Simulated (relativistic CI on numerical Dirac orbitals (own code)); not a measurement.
## Es⁹⁷⁺: computed level list

Calculated at this level of theory: Dirac-Coulomb-Breit CI, KLI orbitals optimised for each configuration, model QED (radiative potential, 1s self-energy scaled to tabulated hydrogen-like ionisation energies), unscaled Slater integrals (own radial code, finite nucleus).

Configuration list: 1s², 1s2s, 1s2p, 1s3s, 1s3p, 1s3d, 1s4s, 1s4p, 1s4d, 1s4f, 1s5s, 1s5p, 1s5d, 1s5f, 1s5g, 1s6s, 1s6p, 1s6d, 2s². Levels of other configurations are missing.

```tsv
No.	Configuration	Term	J	E (10³ cm⁻¹)	%	Next component (%)	Landé g	Lifetime (s)
1	1s²	¹S	0	0	100			
2	1s2s	³S	1	920101	100		1.746	3.58e-15
3	1s2p	³P°	1	921259	67	33 ¹P°	1.078	2.44e-17
4	1s2p	³P°	0	922517	100			
5	1s2s	¹S	0	922656	100			
6	1s2p	³P°	2	972091	100		1.346	1.69e-15
7	1s2p	¹P°	1	972649	67	33 ³P°	1.181	1.51e-17
8	1s3s	³S	1	1106820	100		1.776	6.13e-16
9	1s3p	³P°	1	1107095	67	33 ¹P°	1.108	8.34e-17
10	1s3p	³P°	0	1107412	100			3.11e-16
11	1s3s	¹S	0	1107492	100			6.76e-16
12	1s3p	³P°	2	1122264	100		1.375	6.38e-16
13	1s3d	³D	2	1122320	60	40 ¹D	0.974	1.33e-16
14	1s3d	³D	1	1122403	100		0.561	1.39e-16
15	1s3p	¹P°	1	1122443	67	33 ³P°	1.229	4.80e-17
16	1s3d	³D	3	1125989	100		1.241	1.69e-16
17	1s3d	¹D	2	1126039	60	40 ³D	1.101	1.59e-16
18	1s4s	³S	1	1169679	100		1.786	9.78e-16
19	1s4p	³P°	1	1169784	67	33 ¹P°	1.118	1.98e-16
20	1s4p	³P°	0	1169908	100			5.51e-16
21	1s4s	¹S	0	1169946	100			1.04e-15
22	1s4p	³P°	2	1176085	100		1.386	1.02e-15
23	1s4d	³D	2	1176110	60	40 ¹D	0.984	2.98e-16
24	1s4d	³D	1	1176146	100		0.579	3.16e-16
25	1s4p	¹P°	1	1176162	67	33 ³P°	1.246	1.11e-16
26	1s4f	³F°	3	1177674	57	43 ¹F°	0.966	7.11e-16
27	1s4d	³D	3	1177675	100		1.252	3.88e-16
28	1s4f	³F°	2	1177689	100		0.715	7.12e-16
29	1s4d	¹D	2	1177697	60	40 ³D	1.116	3.59e-16
30	1s4f	³F°	4	1178409	100		1.185	7.58e-16
```

Energies count from the lowest computed level; ° marks odd parity; lifetimes are radiative, by E1, M1, E2, M2 decay to levels of this space only; some are left blank where a channel outside the calculation adds to the decay or the decay crosses a small, uncertain gap.

The mean weight of the leading LS term, summed over parents, in these 30 levels is 87 %, and that of the leading jj configuration (from the same eigenvectors) 100 %, so jj coupling describes them better and the LS labels are nominal.

At this charge energies of transitions that change n are usually good to better than 1 %, and those within a shell (Δn = 0) to a few per cent.

LS names give the leading component of a level, which can be under half, so a name can repeat, a term be missing and a line seem to break the LS rules.

Run time: a run of the calculation behind this needed 2.2 s on one thread (processor not recorded).
